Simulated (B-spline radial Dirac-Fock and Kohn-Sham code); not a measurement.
Calculated with a radial finite-basis atomic code, using Dirac-Fock (average of configuration) total-energy differences with a finite nucleus, the Breit interaction including its frequency dependence, and self-energy and vacuum-polarisation corrections. No correlation.

**Question.** An atom or ion in its tabulated ground configuration has these computed binding energies (the last is its least bound level). Which is it?

```csv
level,binding energy (eV)
1s,9485.6
2s,1594.7
2p3/2,1427.9
3s,521.5
3p,475.4
```

**Answer.** Cu¹⁴⁺: Z = 29 with 15 electrons, [Ne] 3s2 3p3. The hydrogen-like estimate √(E/Ry) = 26.4 for the K level lies 2.6 below Z; the outermost level, at 475.4 eV, fixes the charge.

**Question.** Identify the element and charge state from the binding energies below (tabulated ground configuration; the least bound level is included).

```
level  binding energy (eV)
    K              85778.2
   L1              17483.0
   L2              16851.3
   M2               5788.7
   M5               4804.5
   N1               2921.3
 N2,3               2715.0
```

**Answer.** Hg⁴⁹⁺: Z = 80 with 31 electrons, [Ar] 3d10 4s2 4p1. The hydrogen-like estimate √(E/Ry) = 79.4 for the K level lies 0.6 below Z (screening lowers it, relativity raises it); the outermost level, at 2715.0 eV, fixes the charge.

**Question.** Identify the element and charge state from the binding energies below (tabulated ground configuration; the least bound level is included).

```
level  binding energy (eV)
    K             117556.2
   L1              25928.2
   L2              25164.6
   L3              21544.2
   M1               9731.0
   M2               9406.2
 M4,5               7942.7
```

**Answer.** Pa⁶⁷⁺: Z = 91 with 24 electrons, [Ar] 3d6. The hydrogen-like estimate √(E/Ry) = 93.0 for the K level lies 2.0 above Z (screening lowers it, relativity raises it); the outermost level, at 7942.7 eV, fixes the charge.
